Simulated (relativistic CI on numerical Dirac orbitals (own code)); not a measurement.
# Level scheme of Lv⁵⁹⁺

Method of calculation: Dirac-Coulomb-Breit CI, separate exchange-only KLI orbitals for each configuration, QED by a radiative potential, unscaled Slater integrals (own radial code, finite nucleus).

Configurations in the expansion (outside the closed core [Ar] 3d10): 4s2 4p6 4d10 4f11, 4s2 4p6 4d9 4f12, 4s2 4p6 4d8 4f13, 4s2 4p6 4d10 4f10 5s, 4s2 4p6 4d10 4f9 5s2, 4s2 4p5 4d10 4f12, 4s2 4p6 4d10 4f10 5p, 4s2 4p6 4d10 4f9 5s 5p, 4s2 4p6 4d9 4f11 5s, 4s2 4p6 4d9 4f10 5s2, 4s2 4p4 4d10 4f13, 4s2 4p6 4d8 4f12 5s, 4s2 4p6 4d10 4f9 5p2, 4s 4p6 4d10 4f12, 4s2 4p5 4d9 4f13, 4s2 4p6 4d10 4f10 6s, 4p6 4d10 4f13, 4s 4p6 4d9 4f13, 4s 4p5 4d10 4f13, 4s 4p6 4d10 4f11 5s, 4p6 4d10 4f12 5s, 4p6 4d10 4f12 5p, 4p6 4d10 4f11 5s2. Levels of other configurations are missing.

The lowest level is 4s2 4p6 4d10 4f11 4I°_15/2, with 73 % of that term; Hund's rules for 4s2 4p6 4d10 4f11 give 4I° with J = 15/2, in agreement.

```csv
No.,Configuration,Term,J,E (eV),%,Landé g,jj configuration (%)
1,4s2 4p6 4d10 4f11,4I°,15/2,0.000,73,1.150,4f7/2^5 (98)
2,4s2 4p6 4d10 4f11,2G°,9/2,6.258,47,1.137,4f7/2^5 (100)
3,4s2 4p6 4d10 4f11,2H°,11/2,9.150,50,1.133,4f7/2^5 (99)
4,4s2 4p6 4d10 4f11,2P°,3/2,10.483,39,1.156,4f7/2^5 (100)
5,4s2 4p6 4d10 4f11,2D°,5/2,18.928,59,1.147,4f7/2^5 (98)
6,4s2 4p6 4d10 4f11,2F°,7/2,23.669,51,1.142,4f7/2^5 (97)
7,4s2 4p6 4d10 4f11,4I°,13/2,45.446,91,1.082,4f5/2^5 4f7/2^6 (99)
8,4s2 4p6 4d10 4f11,2H°,9/2,51.545,40,1.039,4f5/2^5 4f7/2^6 (100)
9,4s2 4p6 4d10 4f11,2H°,11/2,53.118,40,1.117,4f5/2^5 4f7/2^6 (98)
10,4s2 4p6 4d10 4f11,4F°,7/2,53.776,62,1.098,4f5/2^5 4f7/2^6 (100)
11,4s2 4p6 4d10 4f11,2K°,15/2,54.360,50,1.058,4f5/2^5 4f7/2^6 (98)
12,4s2 4p6 4d10 4f11,4S°,3/2,54.932,48,1.318,4f5/2^5 4f7/2^6 (100)
13,4s2 4p6 4d10 4f11,4G°,9/2,57.920,69,1.150,4f5/2^5 4f7/2^6 (99)
14,4s2 4p6 4d10 4f11,2D°,5/2,58.681,55,1.150,4f5/2^5 4f7/2^6 (99)
15,4s2 4p6 4d10 4f11,2P°,1/2,60.772,76,0.494,4f5/2^5 4f7/2^6 (100)
16,4s2 4p6 4d10 4f11,2I°,13/2,61.493,72,1.026,4f5/2^5 4f7/2^6 (99)
17,4s2 4p6 4d10 4f11,2I°,11/2,62.455,46,1.029,4f5/2^5 4f7/2^6 (99)
18,4s2 4p6 4d10 4f11,2L°,17/2,63.471,100,1.048,4f5/2^5 4f7/2^6 (100)
19,4s2 4p6 4d10 4f11,4D°,3/2,64.265,43,0.983,4f5/2^5 4f7/2^6 (99)
20,4s2 4p6 4d10 4f11,2F°,5/2,65.229,37,0.902,4f5/2^5 4f7/2^6 (99)
21,4s2 4p6 4d10 4f11,4D°,7/2,65.281,65,1.284,4f5/2^5 4f7/2^6 (98)
22,4s2 4p6 4d10 4f11,2H°,9/2,71.212,56,0.986,4f5/2^5 4f7/2^6 (98)
23,4s2 4p6 4d10 4f11,2G°,7/2,77.801,76,0.950,4f5/2^5 4f7/2^6 (97)
24,4s2 4p6 4d10 4f11,2F°,5/2,91.041,91,0.857,4f5/2^5 4f7/2^6 (98)
25,4s2 4p6 4d10 4f11,4I°,11/2,94.187,72,0.994,4f5/2^4 4f7/2^7 (99)
26,4s2 4p6 4d10 4f11,4I°,9/2,98.451,41,0.969,4f5/2^4 4f7/2^7 (99)
27,4s2 4p6 4d10 4f11,4F°,5/2,103.459,51,1.015,4f5/2^4 4f7/2^7 (99)
28,4s2 4p6 4d10 4f11,4F°,3/2,103.849,33,1.145,4f5/2^4 4f7/2^7 (99)
29,4s2 4p6 4d10 4f11,2G°,7/2,103.979,51,0.959,4f5/2^4 4f7/2^7 (99)
30,4s2 4p6 4d10 4f11,2K°,13/2,104.244,64,0.977,4f5/2^4 4f7/2^7 (99)
```

Energies count from the lowest computed level; ° marks odd parity. Filled j subshells are mostly left out of the jj labels.

The mean weight of the leading LS term, summed over parents, in these 30 levels is 58 %, and that of the leading jj configuration (from the same eigenvectors) 99 %, so jj coupling describes them better and the LS labels are nominal.

At this charge energies of transitions that change n are usually good to better than 1 %, and those within a shell (Δn = 0) to a few per cent.

LS names give the leading component of a level, which can be under half, so a name can repeat, a term be missing and a line seem to break the LS rules.

The run behind this took 11 s on one thread (processor not recorded).
